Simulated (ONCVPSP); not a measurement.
## Pseudopotential generation for titanium (Ti): ONCV, PBEsol, scalar-relativistic.

ONCVPSP 4.0.1 was run on this input:

```
# ATOM AND REFERENCE CONFIGURATION
# atsym  z   nc   nv     iexc    psfile
  Ti 22.00    4    4  -116133      upf
#
#   n    l    f
    1    0    2.00
    2    0    2.00
    2    1    6.00
    3    0    2.00
    3    1    6.00
    3    2    2.00
    4    0    1.50
    4    1    0.50
#
# PSEUDOPOTENTIAL AND OPTIMIZATION
# lmax
    2
#
#   l,   rc,      ep,       ncon, nbas, qcut
    0    2.15    0.00    5    8    2.70
    1    1.75    0.00    3    7    7.60
    2    2.25    0.00    4    9    7.10
#
# LOCAL POTENTIAL
# lloc, lpopt,  rc(5),   dvloc0
    4    5    1.30    4.00
#
# VANDERBILT-KLEINMAN-BYLANDER PROJECTORs
# l, nproj, debl
    0    1    1.00
    1    2    3.50
    2    2    3.20
#
# MODEL CORE CHARGE
# icmod, fcfact, rcfact
    3    5.50    1.35
#
# LOG DERIVATIVE ANALYSIS
# epsh1, epsh2, depsh
   -3.00    5.00    0.02
#
# OUTPUT GRID
# rlmax, drl
    6.00    0.01
#
# TEST CONFIGURATIONS
# ncnf
    4
# nvcnf
#   n    l    f
    4
    3    1    6.00
    3    2    2.00
    4    0    2.00
    4    1    0.00
#
    4
    3    1    6.00
    3    2    2.00
    4    0    1.00
    4    1    0.00
#
    4
    3    1    6.00
    3    2    2.00
    4    0    0.00
    4    1    0.00
#
    4
    3    1    6.00
    3    2    1.00
    4    0    2.00
    4    1    0.00
#
```

Command:

```bash
oncvpsp.x < Ti.dat > Ti.out
```

The program printed (shortened: citation, most of the input echo, consistency checks and plot data are left out):

```
ONCVPSP  (Optimized Norm-Conservinng Vanderbilt PSeudopotential)
scalar-relativistic version 4.0.1

#   n    l    f        energy (Ha)
    1    0    2.00    -1.7873384E+02
    2    0    2.00    -1.9730477E+01
    2    1    6.00    -1.6338240E+01
    3    0    2.00    -2.3202108E+00
    3    1    6.00    -1.4501145E+00
    3    2    2.00    -1.8019565E-01
    4    0    1.50    -1.7905819E-01
    4    1    0.50    -6.5356502E-02

Reference configufation results
  iterations    23
  all-electron total energy (Ha)   -8.52542933D+02

Begin loop to  construct optimized pseudo wave functions
and semi-local pseudopoentials for all angular momenta

Calculating optimized projector #   1

 for l=   0

    Fraction of norm inside rc  0.130603
    Optimizing pswf for qcut=   2.70 a_B^-1,  ecut=   3.64 Ha

optimize: ERROR ps0norm > uunorm, code will stop
```

The run stopped because the continuity conditions at rc already need more norm inside rc than the all-electron wave has, so norm conservation cannot be met.

The run took about 0.43 s on one core of a shared server CPU.
